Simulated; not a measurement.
Saddle point of C₂H₆OSi, closed shell (C₂H₆OSi (CC(=O)[SiH3]) → C₂H₆OSi (C=C(O)[SiH3]); bonds formed: H1–O5; bonds broken: H1–C2), PBE0-D4/def2-TZVP structure:

H1  (-0.916, 0.885, -1.590)
C2  (0.238, -0.035, -1.484)
C3  (-0.310, 0.293, -0.222)
Si4  (0.078, -0.408, 1.501)
O5  (-1.167, 1.234, -0.377)
H6  (0.642, -1.016, -1.713)
H7  (0.837, 0.787, -1.881)
H8  (1.201, 0.397, 2.043)
H9  (-1.103, -0.318, 2.392)
H10  (0.501, -1.819, 1.330)
(Å)

Energies are electronic, without zero-point energy. Barriers and step energies count from the start structure reached by relaxing down the imaginary mode; all methods use the PBE0-D4 structures, on which another method's saddle can fall below an end. Computed with an electronic-structure code (basis: def2-TZVPP, with def2-QZVPP for the basis limit); correlated methods freeze the cores. B3LYP uses VWN-RPA correlation. Extrapolation: Hartree–Fock as exp(−7.88 √X), correlation as X^−2.97.

```tsv
method	barrier (kJ/mol)	step energy (kJ/mol)
SPW92	220.0	15.7
PBE-D4	244.0	28.3
BLYP-D4	?	29.8
r2SCAN-D4	260.5	25.9
B97M-V	276.4	28.0
PBE0-D4	265.0	24.6
B3LYP-D4	272.9	26.1
r2SCAN0-D4	?	22.4
BHLYP-D4	298.0	23.2
CAM-B3LYP-D4	276.7	24.8
wB97X-V	?	29.5
wB97M-V	270.8	23.7
B2PLYP	273.9	26.6
PBE-QIDH	275.3	23.4
RPA on PBE	272.9	28.0
HF	343.8	29.2
MP2	268.1	22.3
CCSD	290.8	23.9
CCSD(T)	277.2	23.8
```

Task: Fill in the withheld barriers. (Judge from chemistry; the value comes from the calculation.)

Result: Computed: wB97X-V 279.5; BLYP-D4 257.3; r2SCAN0-D4 274.1 kJ/mol. Each is the energy of the saddle less that of the start structure, by the same method.

For comparison, the barrier by CCSD(T) at an estimated basis limit (MP2 extrapolated from triple and quadruple zeta, plus CCSD(T) − MP2 in triple zeta) is 275.2 kJ/mol.

The T1 diagnostic stays at or below 0.020.

For scale, one of the runs: CCSD(T)/def2-TZVPP, 219 basis functions, launched by `dft run in.yaml --threads 4 --pin off --events-out ev --progress --plain --max-ram 9574MiB`. Hardware: 4 CPU threads of an Arm Neoverse V2, shared host. Wall time 42 s; peak host memory 3.4 GiB.
